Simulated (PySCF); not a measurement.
C₂H₁₀AlNSi (SMILES [CH3][Al]([CH3])[SiH2]N), singlet, at the geometry of the source list.

PySCF was given this input:
```python
from pyscf import gto, scf, dft, solvent

mol = gto.M(
    atom='''
Si    1.578300   -0.548400   -0.861300
N     2.694100    0.392300    0.095900
Al   -0.663500    0.028400   -0.099400
C    -1.696800   -1.475100    0.714700
C    -1.447900    1.862700   -0.150900
H     2.071800   -0.284900   -2.230200
H     1.851000   -2.015100   -0.706200
H     3.682000    0.271000   -0.071400
H     2.539800    0.417700    1.090100
H    -2.704200   -1.581500    0.295100
H    -1.840800   -1.365700    1.796500
H    -1.196700   -2.440600    0.569800
H    -2.457600    1.873400   -0.586600
H    -0.851700    2.589300   -0.717000
H    -1.557700    2.276400    0.860800
''',
    basis='6-31g',
    charge=0,
    spin=0,
    verbose=4,
)

mf = dft.RKS(mol)
mf.xc = 'pbe'
mf = mf.PCM()
mf.with_solvent.method = 'IEF-PCM'
mf.with_solvent.eps = 1.8819
mf.with_solvent.vdw_scale = 1.1
mf.kernel()
mf.analyze()
```

Problem. Predict the HOMO-LUMO gap from PBE/6-31G, IEF-PCM(n-hexane) (PySCF).

Solution. 2.94 eV

Problem. Predict the HOMO energy from PBE/6-31G, IEF-PCM(n-hexane).

Solution. -4.88 eV

Problem. Give the dipole moment at the level PBE/6-31G, IEF-PCM(n-hexane).

Solution. 1.46 D

Problem. What is the computed number of basis functions (PBE/6-31G, IEF-PCM(n-hexane))?

Solution. 73

Problem. What is the computed nuclear repulsion energy (PBE/6-31G, IEF-PCM(n-hexane))?

Solution. 261.9397 Eh

Problem. Predict the total energy from PBE/6-31G, IEF-PCM(n-hexane).

Solution. -1336.668970 Ry
